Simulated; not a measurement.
Question: The mean radii <r> (bohr) of the occupied orbitals of an atom or ion are listed with their occupations. Method: Dirac Kohn-Sham, BLYP, spin-unpolarised, spherical densities, finite nucleus; Fermi nuclear charge, rms radius of each element as measured or else 0.836 A^(1/3) + 0.57 fm; computed with a radial shooting solver on a logarithmic mesh with Libxc functionals.

| orbital | occ. | <r> |
|---|---|---|
| 1s1/2 | 2 | 0.01434 |
| 2s1/2 | 2 | 0.05944 |
| 2p1/2 | 2 | 0.04831 |
| 2p3/2 | 4 | 0.05811 |
| 3s1/2 | 2 | 0.1532 |
| 3p1/2 | 2 | 0.1440 |
| 3p3/2 | 4 | 0.1610 |
| 3d3/2 | 4 | 0.1389 |
| 3d5/2 | 6 | 0.1440 |
| 4s1/2 | 2 | 0.3118 |
| 4p1/2 | 2 | 0.3073 |
| 4p3/2 | 4 | 0.3330 |
| 4d3/2 | 4 | 0.3205 |
| 4d5/2 | 1 | 0.3275 |

Name the element and its charge. Open shells, if any, fill j = l - 1/2 first.

Answer: Z = 89, actinium, charge +48: Ac48+ in [Kr] 4d5. The 1s radius gives Z: for a bare nucleus <r> = (2 gamma + 1)/(2Z) with gamma = sqrt(1 - (Z/c)^2), 0.01416 bohr for Z = 89, and screening makes it slightly larger (0.01434 here). The occupations add up to 41, and the charge is Z minus that.

The run behind this took 0.12 s (wall time) on one thread (processor not recorded).
